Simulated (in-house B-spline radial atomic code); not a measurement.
**Binding energies in Ac⁷⁺**

NIST's tabulated ground configuration is [Xe] 4f14 5d10 6s2 6p2; each binding energy is the energy of the ion with one electron taken from that subshell, relaxed, less that of the parent. All numbers are computed (Dirac-Hartree-Fock, average of configuration; Fermi nucleus of rms radius 5.66974 fm) with a B-spline radial code for spherical atoms, not measured. Energies include first-order Breit, QED and recoil terms.

```csv
subshell,X-ray name,binding energy (eV),-ε (eV),relaxation (eV)
1s,K,106844,107597.3,98.2
2s,L1,19943.7,20090.0,57.4
3s,M1,5100.2,5149.8,30.9
3d3/2,M4,3462.5,3502.3,33.0
3d5/2,M5,3312,3348.6,32.0
4s,N1,1366.3,1383.1,12.3
4d3/2,N4,771,783.0,11.0
4d5/2,N5,735.6,746.6,10.6
4f5/2,N6,406.8,417.7,11.2
4f7/2,N7,398.2,408.6,10.9
5s,O1,367.3,371.4,3.2
5d3/2,O4,171.7,173.8,2.0
5d5/2,O5,165.4,167.3,1.9
6s,P1,118,118.7,0.4
6p,-,94.65,95.00,0.26
```

Relaxation = -ε minus the binding energy without Breit, QED and recoil terms.

Emission lines follow as differences of binding energies, with λ = 12398.42 eV·Å / E:

| line | holes | energy (eV) | wavelength (Å) |
| --- | --- | --- | --- |
| M5-N7 | 3d5/2 → 4f7/2 | 2913.8 | 4.2551 |
| M4-N6 | 3d3/2 → 4f5/2 | 3055.7 | 4.0575 |

Question: What does it cost to remove both a 3d5/2 and a 6p electron?

Answer: 3423.3 eV, which is 16.65 eV more than the two single binding energies together.

Question: What does it cost to remove two 5d5/2 electrons?

Answer: 352.26 eV, which is 21.39 eV more than the two single binding energies together.

Question: What does it cost to remove both a 3d5/2 and a 5s electron?

Answer: 3710.9 eV, which is 31.57 eV more than the two single binding energies together.

Time and hardware: 37 timed runs behind this took 1.2 to 1.6 s of wall time each (median 1.3 s), on one thread (processor not recorded).
